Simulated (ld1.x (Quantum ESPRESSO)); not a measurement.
# Ra: PAW pseudisation with BLYP, fully relativistic reference atom.

ld1.x (Quantum ESPRESSO) 7.5 was run on this input:

```
&input
   title='Ra', zed=88., rel=2, dft='BLYP', iswitch=3,
   config='[Rn] 6d0 7s1.5 7p0.5', rel_dist='average',
   nld=5, rlderiv=4.95, eminld=-5.0, emaxld=5.0, deld=0.02
 /
 &inputp
   pseudotype=3, lpaw=.true., tm=.true., lloc=-1, rcloc=2.95,
   nlcc=.false.,
   which_augfun='PSQ', rmatch_augfun=2.10,
   file_pseudopw='Ra.UPF', file_wfcaegen='ae.wfc', file_wfcncgen='nc.wfc', file_beta='beta', file_chi='chi', file_wfcusgen='us.wfc'
 /
6
6S  1  0   2.00   0.00  2.60  2.85  0.0
7S  2  0   1.50   0.00  2.60  2.85  0.0
6P  2  1   6.00   0.00  2.70  3.00  0.0
7P  3  1   0.50   0.00  2.70  3.00  0.0
6D  3  2   0.00   0.00  3.60  4.55  0.0
6D  3  2   0.00   0.65  3.60  4.55  0.0
 &test
   configts(1)='6s2 6p6 6d0 7s1.5 7p0.5'
 /
```

Command:

```bash
ld1.x < Ra.in > Ra.out
```

Resulting log (shortened: banner, matrices, multipoles, cross overlaps and the repeated all-electron block are left out):

```
[... start of the log left out ...]
     Wfc 6P LC norm =  0.99983449 SC norm =  0.00016551 missing  0.00000000
     Speed at rcutus      0.251 a.u.,  v/c =  0.001830,  (v/c)^2 = -0.00000335

     Wfc 6P LC norm =  0.99987173 SC norm =  0.00012825 missing  0.00000002
     Speed at rcutus      0.116 a.u.,  v/c =  0.000848,  (v/c)^2 = -0.00000072

     Wfc 7P LC norm =  0.99998576 SC norm =  0.00001417 missing  0.00000007
     Speed at rcutus      0.199 a.u.,  v/c =  0.001449,  (v/c)^2 =  0.00000210

     Wfc 7P LC norm =  0.99998925 SC norm =  0.00000946 missing  0.00000129
     Speed at rcutus      0.086 a.u.,  v/c =  0.000629,  (v/c)^2 =  0.00000040

     Wfc 6D LC norm =  0.99996259 SC norm =  0.00003740 missing  0.00000001
     Speed at rcutus      0.223 a.u.,  v/c =  0.001627,  (v/c)^2 =  0.00000265

     Wfc 6D LC norm =  0.99996718 SC norm =  0.00003156 missing  0.00000126
     Speed at rcutus      0.236 a.u.,  v/c =  0.001720,  (v/c)^2 =  0.00000296
      Wfc-us  6S rcutus= 2.851  Estimated cut-off energy=     6.95 Ry
      Wfc-us  7S rcutus= 2.851  Estimated cut-off energy=    14.07 Ry
      Wfc-us  6P rcutus= 2.997  Estimated cut-off energy=     9.56 Ry
      Wfc-us  6P rcutus= 2.997  Estimated cut-off energy=     9.30 Ry
      Wfc-us  7P rcutus= 2.997  Estimated cut-off energy=    17.62 Ry
      Wfc-us  7P rcutus= 2.997  Estimated cut-off energy=    16.13 Ry
      Wfc-us  6D rcutus= 4.584  Estimated cut-off energy=     5.49 Ry
      Wfc-us  6D rcutus= 4.584  Estimated cut-off energy=     5.46 Ry
      Wfc-us  6D rcutus= 4.584  Estimated cut-off energy=    10.33 Ry
      Wfc-us  6D rcutus= 4.584  Estimated cut-off energy=    10.22 Ry

     Required augmentation: PSQ   radius:    2.100000

 %%%%%%%%%%%%%%%%%%%%%%%%%%%%%%%%%%%%%%%%%%%%%%%%%%%%%%%%%%%%%%%%%%%%%%%%%%%%%%
     Error in routine find_q (1):
     problem finding q
 %%%%%%%%%%%%%%%%%%%%%%%%%%%%%%%%%%%%%%%%%%%%%%%%%%%%%%%%%%%%%%%%%%%%%%%%%%%%%%

     stopping ...
```

The run stopped because no Bessel wave vectors were found for the pseudised augmentation function at its matching radius.

The run took about 0.29 s on one core of a shared server CPU.
